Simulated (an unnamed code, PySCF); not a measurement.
Ways to break one bond of C[Si](C)(N)N:

A. C[Si](C)(N)N → C[Si](C)N + [NH2] (NH2)
B. C[Si](C)(N)N -> [CH2][Si](C)(N)N + H atom
C. C[Si](C)(N)N -> C[Si](N)N + [CH3] (CH3)
D. C[Si](C)(N)N -> C[Si](C)([NH])N + H atom

Quantity: bond dissociation energy (enthalpy at 298 K, with B3LYP-D3(BJ) rigid-rotor harmonic-oscillator terms), kcal/mol. Geometries: B3LYP-D3(BJ)/def2-TZVP minima from the unnamed code, one conformer each, not searched for the lowest. Frequencies are from the unnamed code or PySCF. Cores are frozen in the correlated levels unless marked. Open shells are spin-unrestricted. Spin-orbit coupling is left out. Non-relativistic. Basis-set limits of correlation are two-point, X^-3; Hartree-Fock from the larger set.

```json
[
 {"": "A", "MP2/6-31G (unnamed code)": "95.7", "CCSD/STO-3G (unnamed code)": "92.3", "CCSD(T)/cc-pV(T+d)Z (unnamed code)": "107.9", "CCSD(T)/CBS(cc-pV(T+d)Z,cc-pV(Q+d)Z) (unnamed code)": "111.4"},
 {"": "B", "MP2/6-31G (unnamed code)": "90.3", "CCSD/STO-3G (unnamed code)": "116.8", "CCSD(T)/cc-pV(T+d)Z (unnamed code)": "99.8", "CCSD(T)/CBS(cc-pV(T+d)Z,cc-pV(Q+d)Z) (unnamed code)": "101.2"},
 {"": "C", "MP2/6-31G (unnamed code)": "77.8", "CCSD/STO-3G (unnamed code)": "108.0", "CCSD(T)/cc-pV(T+d)Z (unnamed code)": "92.1", "CCSD(T)/CBS(cc-pV(T+d)Z,cc-pV(Q+d)Z) (unnamed code)": "94.1"},
 {"": "D", "MP2/6-31G (unnamed code)": "103.3", "CCSD/STO-3G (unnamed code)": "99.7", "CCSD(T)/cc-pV(T+d)Z (unnamed code)": "109.6", "CCSD(T)/CBS(cc-pV(T+d)Z,cc-pV(Q+d)Z) (unnamed code)": "112.0"}
]
```
